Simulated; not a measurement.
The numbers below are computed, except where a source is named.
Species: No. Configuration: [Rn] 5f14 7s2.

Code: a radial shooting solver on a logarithmic mesh with Libxc functionals. Model: non-relativistic Kohn-Sham, exchange-only LDA, spin-polarised, spherical densities, point nucleus; relativity is left out, which matters for an element this heavy.

Energy parts (eV):
| part | energy |
|---|---|
| total | -891778.89 |
| kinetic | 891778.89 |
| electron-nucleus | -2117868.64 |
| Hartree | 347763.29 |
| exchange | -13452.44 |

Orbitals (lengths in bohr, moments of r in powers of bohr; r(max) is where P^2 peaks; r(90%) holds 90 % of the orbital's charge):
| orbital | occ. | eigenvalue (eV) | r(max) | r(90%) | <r> | <r^2> |
|---|---|---|---|---|---|---|
| 1s | 2 | -124388.9 | 0.009845 | 0.0263 | 0.01482 | 0.0002933 |
| 2s | 2 | -22021.20 | 0.05311 | 0.0945 | 0.06178 | 0.004468 |
| 2p | 6 | -21385.13 | 0.04104 | 0.0838 | 0.05202 | 0.003270 |
| 3s | 2 | -5728.048 | 0.1426 | 0.222 | 0.1526 | 0.02650 |
| 3p | 6 | -5408.462 | 0.1333 | 0.214 | 0.1443 | 0.02404 |
| 3d | 10 | -4809.286 | 0.1034 | 0.191 | 0.1245 | 0.01801 |
| 4s | 2 | -1511.912 | 0.3070 | 0.454 | 0.3199 | 0.1150 |
| 4p | 6 | -1358.787 | 0.3028 | 0.456 | 0.3176 | 0.1141 |
| 4d | 10 | -1071.191 | 0.2888 | 0.456 | 0.3102 | 0.1103 |
| 4f | 14 | -667.9053 | 0.2398 | 0.443 | 0.2906 | 0.09762 |
| 5s | 2 | -324.9253 | 0.6139 | 0.904 | 0.6426 | 0.4612 |
| 5p | 6 | -261.6946 | 0.6274 | 0.942 | 0.6641 | 0.4947 |
| 5d | 10 | -148.8439 | 0.6597 | 1.05 | 0.7214 | 0.5907 |
| 6s | 2 | -39.3200 | 1.330 | 2.13 | 1.488 | 2.481 |
| 6p | 6 | -22.5093 | 1.463 | 2.48 | 1.697 | 3.263 |
| 5f | 14 | -14.4580 | 0.7573 | 1.54 | 0.9743 | 1.153 |
| 7s | 2 | -2.7181 | 3.873 | 6.90 | 4.637 | 24.52 |

The highest occupied level is 7s at -2.718 eV. The density falls to 0.001 e/bohr^3 at r = 5.37 bohr. Summed over all electrons, <r^2> = 103.3 bohr^2, which gives a Langevin (diamagnetic) susceptibility term of -81.8 x 10^-6 cm^3/mol. Virial ratio -V/T = 2.00000.

Timing: the run behind this took 0.32 s (wall time) on one thread (processor not recorded).
